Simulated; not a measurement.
The numbers below are computed, except where a source is named.
Species: the californium ion Cf67+. Configuration: [Ar] 3d10 4s2 4p1.

Level of theory: scalar-relativistic Kohn-Sham, exchange-only LDA, spin-polarised, spherical densities, point nucleus; open shells are filled with parallel spins first (spin-orbit coupling, left out, can overturn this in heavy ions) (a radial shooting solver on a logarithmic mesh with Libxc functionals).

Energy parts (eV):
| part | energy |
|---|---|
| total | -785534.82 |
| kinetic | 975481.16 |
| electron-nucleus | -1869503.71 |
| Hartree | 117624.93 |
| exchange | -9137.20 |

Orbitals (lengths in bohr, moments of r in powers of bohr; <r^-3> diverges for s and p1/2; r(max) is where P^2 peaks; r(90%) holds 90 % of the orbital's charge):
orbital	occ.	eigenvalue (eV)	r(90%)	<1/r>	r(max)	<r^-3>
1s up	1	-140126.4	0.0231	138.9	0.007190	-
1s down	1	-140124.5	0.0231	138.9	0.007190	-
2s up	1	-30331.07	0.0812	32.80	0.04359	-
2s down	1	-30329.91	0.0812	32.80	0.04359	-
2p up	3	-25383.88	0.0806	26.26	0.03801	62800
2p down	3	-25382.37	0.0806	26.26	0.03802	62800
3s up	1	-10796.85	0.194	12.22	0.1230	-
3s down	1	-10795.10	0.194	12.22	0.1230	-
3p up	3	-9425.694	0.204	10.42	0.1270	16370
3p down	3	-9423.697	0.204	10.42	0.1270	16370
3d up	5	-8411.024	0.191	9.588	0.1035	1722
3d down	5	-8409.245	0.191	9.589	0.1035	1722
4s up	1	-5342.929	0.368	5.996	0.2582	-
4s down	1	-5334.091	0.368	6.001	0.2581	-
4p up	1	-4826.527	0.390	5.321	0.2729	5967
4p down	0	-4817.393	0.390	5.323	0.2728	5974

The highest occupied level is 4p up at -4826.5 eV. Spin moment in Bohr magnetons: 1. Summed over all electrons, <r^2> = 0.6102 bohr^2, which gives a Langevin (diamagnetic) susceptibility term of -0.483 x 10^-6 cm^3/mol.

The calculation behind this took 0.19 s of wall time on one thread (processor not recorded).
